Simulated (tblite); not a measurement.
Computed with GFN2-xTB (tblite): harmonic, unscaled wavenumbers at the GFN2-xTB geometry, gas phase. The method is semi-empirical: single wavenumbers can be off by several per cent or more. Modes of hydrogen on phosphorus and silicon can be 10 to 20 % off. One conformer each. Thermal functions are those of the rigid rotor and harmonic oscillator, without mixing of conformers.

Problem. Order these by their ideal-gas entropy at 200 K and 1 bar, highest first (cal/(mol K)).
A. `C/C=P\C1=CC=C(F)C=C1`
B. `CC[C@@H]1[C@@H](C)P1C1CC1`
C. `C=C[P@](=O)(CP)C(F)(F)F`
D. `C1CCP(C2CC2)CC1`
E. `C(=C)C[P@@](=C)(C)C(C)=C`
F. `[SiH3]C[SiH2]CSCC`

Solution. C (98.2), F (96.2), E (92.9), B (89.7), A (87.0), D (83.6).

```
                   SMILES  atoms  mass (u)  symmetry number  modes under 300 cm⁻¹  ZPE (kcal/mol)  S translation (cal/(mol K))  S rotation  S vibration     S    Cp
  C=C[P@](=O)(CP)C(F)(F)F     17    189.99                1                    11            65.1                         39.7        29.5         29.0  98.2  35.7
        CCSC[SiH2]C[SiH3]     21    150.04                1                    10           100.6                         39.0        29.1         28.1  96.2  34.3
   C=CC[P@@](=C)(C)C(=C)C     24    142.09                1                    11           125.2                         38.8        28.4         25.7  92.9  36.5
CC[C@@H]1[C@@H](C)P1C1CC1     24    142.09                1                    10           130.8                         38.8        28.6         22.3  89.7  31.4
        C/C=P\c1ccc(F)cc1     18    154.03                1                     6            83.6                         39.0        29.0         19.0  87.0  28.3
          C1CCP(C2CC2)CC1     24    142.09                1                     6           132.2                         38.8        28.3         16.5  83.6  27.3
```

Entropies and Cp are for 200 K and 1 bar.

Run times: 3 of the runs behind this (GFN2-xTB harmonic vibrations; inputs of 21 to 24 atoms) needed 1.2 to 1.5 s of wall time each, on one thread of Arm Neoverse V1 or Intel Xeon at 2.7 GHz. The hosts were shared, so the times are rough.
